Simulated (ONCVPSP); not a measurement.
Plane-wave convergence, ONCV potential for Tl (Z = 81)

```
Element                 : thallium (Tl)
Generator               : ONCVPSP 4.0.1
Type                    : optimised norm-conserving Vanderbilt (ONCV)
Functional              : LDA (Perdew-Zunger)
Relativity              : scalar-relativistic
Frozen core             : [Xe] 4f14
Valence charge          : 13
Reference configuration : 5d10 6s2 6p1
Partial waves           : 6s: rc 2.00 bohr, ncon 3, nbas 8, qcut 3.3 1/bohr, 1 projector; 6p: rc 2.05 bohr, ncon 4, nbas 7, qcut 4 1/bohr, 2 projectors, debl 3.3 Ha; 5d: rc 1.90 bohr, ncon 4, nbas 9, qcut 7.5 1/bohr, 2 projectors, debl 2.6 Ha; f scattering state at 0.27 Ha: rc 1.95 bohr, ncon 5, nbas 9, qcut 5.5 1/bohr, 3 projectors, debl 3.6 Ha
Local potential         : polynomial inside 1.65 bohr (lpopt 5, dvloc0 3 Ha)
Core correction         : Teter function fitted to the true core (icmod 2), fcfact 0.15
```

Q: For each optimised wave give the share of its norm inside rc, the residual kinetic energy above qcut (Ha) and the cutoffs (Ha) for errors of 10, 1, 0.1 and 0.01 mHa per electron.

A:

```csv
wave,norm inside rc,residual KE,10 mHa,1 mHa,0.1 mHa,0.01 mHa
6s,0.325,1.2e-03,3.8,5.8,30.9,60.7
6p,0.094,1.1e-03,1.0,8.7,32.4,40.5
p projector 2,0.131,9.9e-02,12.1,37.8,47.7,62.1
5d,0.838,4.7e-06,17.2,21.2,24.5,27.2
d projector 2,0.122,9.2e-06,16.8,21.3,25.0,28.0
f projector 1,0.005,2.8e-05,1.6,6.5,12.2,24.5
f projector 2,0.173,6.8e-02,20.4,63.9,102.5,113.2
f projector 3,0.181,3.6e-01,25.6,44.4,125.6,139.5
```

The occupied waves need 21 Ha and 32 Ha for 1 and 0.1 mHa. Rows with under 1 % of the norm inside rc give no meaningful cutoff. The cutoffs count occupied waves only; projector 2 of the f channel, the hardest unoccupied one, needs 64 Ha at the loose tolerance. Note: ghosts flagged at negative energy: p at -54.0 eV, s at -8.1 eV; GHOST(+) flagged for f at 85.6 eV. A true bound ghost makes a file unfit for plane-wave use. 1 of 4 tests not solved or not reliable.

Time and hardware: the ONCVPSP run behind this took 7.3 s of wall time on one thread (processor not recorded).
